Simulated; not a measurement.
Isolated molecules relaxed with PBE0-D4/def2-TZVP; ΔE leaves out vibrations. CCSD(T)/CBS is the MP2 limit (def2-TZVPP, def2-QZVPP) plus CCSD(T) − MP2 in def2-TZVPP, frozen cores. This one scheme is used for every species. DFT in def2-TZVPP. B3LYP here is the variant with VWN-RPA as its local correlation; programs differ in this. Each species was taken in one conformer, which may not be the lowest.

Reaction (ligand exchange at the Al–C bond): `CO[CH2][AlH][F]` + `O[SiH3]` → `[F][AlH][O][SiH3]` + `COC`

`CO[CH2][AlH][F]`:

Z-matrix (Å, degrees):
```
C
O 1 1.395
H 1 1.105 2 111.8
H 1 1.100 2 111.7 3 -120.9
H 1 1.090 2 108.0 3 119.1
C 2 1.420 1 111.7 3 58.2
Al 6 1.977 2 111.2 1 -74.2
H 6 1.097 2 106.5 1 167.7
H 6 1.101 2 110.9 1 53.4
F 7 1.654 6 118.0 2 175.3
H 7 1.579 6 124.7 2 -8.5
```

`O[SiH3]`:

Cartesian coordinates in Å:
```
O 0.724 0.362 -0.994
Si -0.328 -0.140 0.171
H 1.588 0.667 -0.715
H 0.215 -1.292 0.942
H -1.560 -0.547 -0.542
H -0.639 0.950 1.137
```

`[F][AlH][O][SiH3]`:

```xyz
8

F    -1.781   -2.021    1.062
Al   -1.640   -0.420    0.714
O    -0.214    0.143    0.053
Si    1.274    0.383   -0.564
H    -2.844    0.531    1.008
H     1.186    0.504   -2.043
H     1.848    1.635   -0.007
H     2.170   -0.753   -0.224
```

`COC`:

```xyz
9

C     0.893   -0.512    0.538
O     0.131   -0.517   -0.636
C    -0.878    0.451   -0.612
H     1.391    0.457    0.692
H     1.653   -1.288    0.443
H     0.275   -0.725    1.422
H    -0.463    1.465   -0.513
H    -1.424    0.384   -1.553
H    -1.579    0.285    0.219
```

Task: Is it downhill or uphill in electronic energy at CCSD(T)/CBS, and by how much? (Best estimate.)

Result: The calculation gave: Downhill: ΔE = -45.3 kcal/mol.

Task: What do these levels give: PBE-D4, r2SCAN-D4, PBE0-D4, B3LYP-D4, ωB97X-V, ωB97M-V, HF/def2-TZVPP, CCSD/def2-TZVPP, HF/def2-QZVPP, MP2/def2-QZVPP, SCS-MP2/def2-QZVPP, MP2/CBS(def2)? (Best estimate.)

Result: the program gave: PBE-D4 -40.4, r2SCAN-D4 -44.7, PBE0-D4 -42.7, B3LYP-D4 -45.1, ωB97X-V -44.5, ωB97M-V -44.0, HF/def2-TZVPP -51.4, CCSD/def2-TZVPP -46.6, HF/def2-QZVPP -51.9, MP2/def2-QZVPP -46.5, SCS-MP2/def2-QZVPP -47.3, MP2/CBS(def2) -46.1 kcal/mol.

Largest T1 diagnostic among the species: 0.012.

In def2-TZVPP, CCSD(T) changes the Hartree–Fock value by +5.8 kcal/mol (the triples alone add +1.0 kcal/mol) and MP2 changes it by +4.9 kcal/mol. From PBE to PBE0 (25 % exact exchange), in def2-TZVPP and without D4, ΔE moves by −2.2 kcal/mol.

Wall times of runs on species here (6 to 11 atoms): PBE-D4/def2-TZVPP single point (4 runs), 1.1 to 3 s each on 2 to 4 threads; B3LYP-D4/def2-TZVPP single point (4 runs), 1.2 to 6.5 s each on 2 to 4 threads; B97M-V/def2-TZVPP single point (3 runs), 3.5 to 8 s each on 2 to 4 threads; MP2/def2-QZVPP single point (3 runs), 4.3 to 21 s each on 2 to 4 threads; CCSD(T)/def2-QZVPP single point, 15 s on one NVIDIA H100 GPU, with 2 threads; PBE0-D4/def2-TZVP vibrational analysis (3 runs), 22 to 98 s each on 2 to 4 threads. They ran on AMD EPYC 7R13 or Arm Neoverse V1 (where recorded). Some hosts and some GPUs were shared, and the program was a development build.
